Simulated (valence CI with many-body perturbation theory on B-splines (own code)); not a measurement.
Rn LXXX: calculated level list

Method: configuration interaction combined with many-body perturbation theory (CI+MBPT): five valence electrons over a frozen Dirac-Fock core [He], a basis of 11 s, 11 p, 10 d, 8 f, 5 g, 2 h functions for each j, with the one-electron correlation potential Σ1, the two-electron term Σ2, the three-electron term Σ3, Breit, model QED; selected CI, second order for the rest, scaled by the run's own slope (own B-spline code, finite nucleus).

The last digits are not significant, and no measured levels were compared; by estimate large intervals hold to a few tenths of a per cent, small ones and those within an open d or f shell to about a per cent. Among the levels kept, up to 7900 cm⁻¹ of a level comes from second order outside the variational space, and about a tenth of that is noise between levels of different J, which matters for small intervals.

Levels 1 to 45 of 210, with energies above the lowest level, (2s^2 2p1/2^2 2p3/2) J=3/2. "Leading %" is the weight of the configuration and term that name the level; weights of strongly mixed levels are sums over their largest components and can fall short. In the jj column 3d3/2^4 stands for four electrons in 3d with j = 3/2. Lifetimes count E1, E2, E3, M1 and M2 decay at the calculated energies, and are blank where another channel may lead or the interval is too uncertain; long ones can be off by a factor of two.

```tsv
No.	Configuration	Term	J	E (Ry)	Leading %	Lifetime	Second component	Leading jj
1	2s²2p³	²P°	3/2	0.0	49		28 % 2s²2p³ ²D°	2s^2 2p1/2^2 2p3/2 (100 %)
2	2s²2p³	⁴S°	3/2	208.2	56	4.92 ps	44 % 2s²2p³ ²D°	2s^2 2p1/2 2p3/2^2 (100 %)
3	2s²2p³	²D°	5/2	209.9	100	27.9 ps		2s^2 2p1/2 2p3/2^2 (100 %)
4	2s²2p³	²P°	1/2	214.9	100	9.14 ps		2s^2 2p1/2 2p3/2^2 (100 %)
5	2s2p⁴	⁴P	5/2	240.9	69	73.3 fs	31 % 2s2p⁴ ²D	2s 2p1/2^2 2p3/2^2 (100 %)
6	2s2p⁴	²S	1/2	250.6	66	21.2 fs	24 % 2s2p⁴ ⁴P	2s 2p1/2^2 2p3/2^2 (100 %)
7	2s2p⁴	²P	3/2	250.7	53	11.1 fs	34 % 2s2p⁴ ²D	2s 2p1/2^2 2p3/2^2 (100 %)
8	2s²2p³	²P°	3/2	423.8	51	1.55 ps	28 % 2s²2p³ ²D°	2s^2 2p3/2^3 (99 %)
9	2s2p⁴	⁴P	3/2	451.8	86	22.6 fs	10 % 2s2p⁴ ²D	2s 2p1/2 2p3/2^3 (100 %)
10	2s2p⁴	²D	5/2	455.0	69	22.8 fs	31 % 2s2p⁴ ⁴P	2s 2p1/2 2p3/2^3 (100 %)
11	2s2p⁴	²P	1/2	461.4	66	9.25 fs	34 % 2s2p⁴ ⁴P	2s 2p1/2 2p3/2^3 (100 %)
12	2s2p⁴	²D	3/2	461.8	56	9.35 fs	43 % 2s2p⁴ ²P	2s 2p1/2 2p3/2^3 (100 %)
13	2p⁵	²P°	3/2	497.8	99	7.59 fs		2p1/2^2 2p3/2^3 (99 %)
14	2s2p⁴	⁴P	1/2	671.6	42	10.9 fs	34 % 2s2p⁴ ²S	2s 2p3/2^4 (100 %)
15	2p⁵	²P°	1/2	708.9	100	5.64 fs		2p1/2 2p3/2^4 (100 %)
16	2s²2p²3s	⁴P	1/2	872.0	45	2.02 fs	32 % 2s²2p²3s ²S	2s^2 2p1/2^2 3s (100 %)
17	2s²2p²3p	²P°	1/2	881.9	47	138 fs	38 % 2s²2p²3p ⁴D°	2s^2 2p1/2^2 3p1/2 (100 %)
18	2s²2p²3p	²P°	3/2	944.6	36	92.1 fs	19 % 2s²2p²3p ⁴D°	2s^2 2p1/2^2 3p3/2 (100 %)
19	2s²2p²3d	²D	3/2	952.5	43	2.06 fs	32 % 2s²2p²3d ⁴F	2s^2 2p1/2^2 3d3/2 (100 %)
20	2s²2p²3d	²D	5/2	968.4	37	364 as	18 % 2s²2p²3d ⁴D	2s^2 2p1/2^2 3d5/2 (100 %)
21	2s²2p²3s	⁴P	3/2	1082.1	88	3.27 fs	10 % 2s²2p²3s ²P	2s^2 2p1/2 2p3/2 3s (100 %)
22	2s²2p²3s	²P	1/2	1083.0	67	1.47 fs	33 % 2s²2p²3s ⁴P	2s^2 2p1/2 2p3/2 3s (100 %)
23	2s²2p²3s	²D	5/2	1083.5	66	2.91 fs	34 % 2s²2p²3s ⁴P	2s^2 2p1/2 2p3/2 3s (100 %)
24	2s²2p²3s	²D	3/2	1084.1	64	1.56 fs	35 % 2s²2p²3s ²P	2s^2 2p1/2 2p3/2 3s (100 %)
25	2s²2p²3p	⁴P°	1/2	1091.8	49	220 fs	28 % 2s²2p²3p ⁴D°	2s^2 2p1/2 2p3/2 3p1/2 (100 %)
26	2s²2p²3p	⁴D°	3/2	1092.3	54	185 fs	23 % 2s²2p²3p ²D°	2s^2 2p1/2 2p3/2 3p1/2 (100 %)
27	2s²2p²3p	²F°	5/2	1093.2	51	147 fs	30 % 2s²2p²3p ²D°	2s^2 2p1/2 2p3/2 3p1/2 (100 %)
28	2s²2p²3p	²P°	3/2	1097.4	43	100 fs	24 % 2s²2p²3p ²D°	2s^2 2p1/2 2p3/2 3p1/2 (99 %)
29	2s2p³3s	⁴P°	5/2	1111.1	49	3.98 fs	24 % 2s2p³3s ⁶S°	2s 2p1/2^2 2p3/2 3s (100 %)
30	2s2p³3s	²P°	3/2	1113.8	36	1.71 fs	23 % 2s2p³3s ⁴S°	2s 2p1/2^2 2p3/2 3s (99 %)
31	2s2p³3s	²P°	1/2	1119.9	43	1.55 fs	30 % 2s2p³3s ⁴D°	2s 2p1/2^2 2p3/2 3s (100 %)
32	2s2p³3s	²P°	3/2	1120.7	39	3.24 fs	20 % 2s2p³3s ⁴S°	2s 2p1/2^2 2p3/2 3s (100 %)
33	2s2p³3p	²D	5/2	1121.9	27	1.01 fs	19 % 2s2p³3p ⁴D	2s 2p1/2^2 2p3/2 3p1/2 (100 %)
34	2s2p³3p	⁴P	3/2	1121.9	30	2.58 fs	20 % 2s2p³3p ⁶P	2s 2p1/2^2 2p3/2 3p1/2 (100 %)
35	2s2p³3p	²P	1/2	1129.7	37	947 as	19 % 2s2p³3p ⁴P	2s 2p1/2^2 2p3/2 3p1/2 (100 %)
36	2s2p³3p	²D	3/2	1129.8	36	1.44 fs	21 % 2s2p³3p ⁴F	2s 2p1/2^2 2p3/2 3p1/2 (100 %)
37	2s²2p²3p	⁴D°	5/2	1153.7	52	86.7 fs	35 % 2s²2p²3p ⁴P°	2s^2 2p1/2 2p3/2 3p3/2 (100 %)
38	2s²2p²3p	²P°	1/2	1154.0	37	74.4 fs	30 % 2s²2p²3p ⁴P°	2s^2 2p1/2 2p3/2 3p3/2 (100 %)
39	2s²2p²3p	²D°	3/2	1154.4	53	74.8 fs	18 % 2s²2p²3p ⁴P°	2s^2 2p1/2 2p3/2 3p3/2 (100 %)
40	2s²2p²3p	²F°	7/2	1154.8	66	76.2 fs	34 % 2s²2p²3p ⁴D°	2s^2 2p1/2 2p3/2 3p3/2 (100 %)
41	2s²2p²3p	⁴S°	3/2	1156.8	34	97.8 fs	27 % 2s²2p²3p ²D°	2s^2 2p1/2 2p3/2 3p3/2 (100 %)
42	2s²2p²3p	²D°	5/2	1157.4	67	78.2 fs	15 % 2s²2p²3p ²F°	2s^2 2p1/2 2p3/2 3p3/2 (100 %)
43	2s²2p²3p	²P°	1/2	1159.6	87	54.5 fs	8 % 2s²2p²3p ⁴D°	2s^2 2p1/2 2p3/2 3p3/2 (100 %)
44	2s²2p²3d	⁴F	3/2	1162.8	43	994 as	25 % 2s²2p²3d ²P	2s^2 2p1/2 2p3/2 3d3/2 (100 %)
45	2s²2p²3d	⁴F	5/2	1162.9	52	2.80 fs	39 % 2s²2p²3d ²F	2s^2 2p1/2 2p3/2 3d3/2 (100 %)
```

The ionisation energy to 2s²2p² ³P0 of the next ion comes out as 22997 eV (NIST: 22990 ± 140 eV (theoretical)). All 210 levels together are meant to be complete up to 1438.9 Ry.

Time and hardware: a run of the calculation behind this took 2.1 min of wall time on one thread of Arm Neoverse V2. The host was shared with other jobs.
